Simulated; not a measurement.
All-electron atom: Ac65+ in [Ar] 3d6. Calculated with a radial shooting solver on a logarithmic mesh with Libxc functionals: non-relativistic Kohn-Sham, SCAN, spin-polarised, spherical densities, point nucleus; open shells are filled with parallel spins first (spin-orbit coupling, left out, can overturn this in heavy ions); meta-GGA in the generalised Kohn-Sham scheme; relativity is left out, which matters for an element this heavy.

Normalised radial functions P(r) = r R(r), r in bohr:

```
   r/bohr * 2p down (the largest magnitude, 4.02, reaches the edge; | marks zero)
 0.001637 *
 0.001845 |*
 0.002081 |*
 0.002346 |*
 0.002645 |*
 0.002982 |*
 0.003336 | *
 0.003761 | *
  0.00424 |  *
 0.004781 |   *
  0.00539 |   *
 0.006078 |    *
 0.006798 |      *
 0.007665 |       *
 0.008642 |         *
 0.009744 |           *
  0.01099 |             *
  0.01229 |                *
  0.01385 |                   *
  0.01562 |                      *
  0.01761 |                          *
  0.01986 |                              *
  0.02239 |                                   *
  0.02504 |                                       *
  0.02824 |                                           *
  0.03184 |                                               *
   0.0359 |                                                   *
  0.04047 |                                                     *
  0.04563 |                                                      *
  0.05104 |                                                      *
  0.05755 |                                                    *
  0.06489 |                                                *
  0.07316 |                                           *
  0.08249 |                                     *
  0.09226 |                               *
    0.104 |                        *
   0.1173 |                 *
   0.1322 |            *
   0.1491 |       *
   0.1681 |    *
    0.188 |  *
    0.212 |*
    0.239 |*
   0.2695 *
   0.3039 *
   0.3426 *
   0.3832 *
   0.4321 *
   0.4872 *
   0.5493 *
   0.6193 *
   0.6983 *
    0.781 *
   0.8806 *
   0.9929 *
```

2p down: eigenvalue -20054 eV, 0 radial nodes, <r> = 0.0597 bohr, 90 % of the charge inside 0.0961 bohr.

Run time: the calculation behind this needed 0.14 s (wall time) on one thread (processor not recorded).
